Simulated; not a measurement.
Results of a calculation; reference values are marked as such.
All-electron atom: Ra70+ in [Ne] 3p6 4s2 (not the ground configuration).

Level of theory: Dirac Kohn-Sham, PBE, spin-unpolarised, spherical densities, finite nucleus; Fermi nuclear charge, rms radius 5.7211 fm (a radial shooting solver on a logarithmic mesh with Libxc functionals).

Energy parts (hartree):
total: -18917.5973
kinetic: 23530.0113
electron-nucleus: -44006.1956
Hartree: 1777.1174
exchange-correlation: -218.5304

Orbitals (lengths in bohr, moments of r in powers of bohr; <r^-3> diverges for s and p1/2):
orbital  occ.  eigenvalue (hartree)  <r^-3>  <1/r>      <r>
1s1/2       2             -4042.801       -  113.4  0.01456
2s1/2       2             -917.8962       -  28.69  0.05993
2p1/2       2             -894.7554       -  28.59  0.04876
2p3/2       4             -779.6904   30730  21.86  0.05817
3s1/2       0             -361.8280       -  11.27   0.1474
3p1/2       2             -353.1470       -  11.18   0.1376
3p3/2       4             -322.4598    8883  9.339   0.1519
3d3/2       0             -311.2436    1617  9.195   0.1293
3d5/2       0             -304.4019    1279  8.806   0.1337
4s1/2       2             -189.4668       -  5.802   0.2789
4p1/2       0             -185.6714       -  5.757   0.2709
4p3/2       0             -173.7686    3560  5.039   0.2904
4f5/2       0             -162.1381   167.9  4.733   0.2395
4f7/2       0             -161.0269   158.3  4.668   0.2423

The highest occupied level is 4s1/2 at -5155.7 eV. The configuration is held as typed, so some empty levels lie below it. The density falls to 0.001 e/bohr^3 at r = 0.68 bohr. The electron density at the nucleus is 4.321e+06 e/bohr^3.

Timing: the run behind this took 0.1 s of wall time on one thread (processor not recorded).
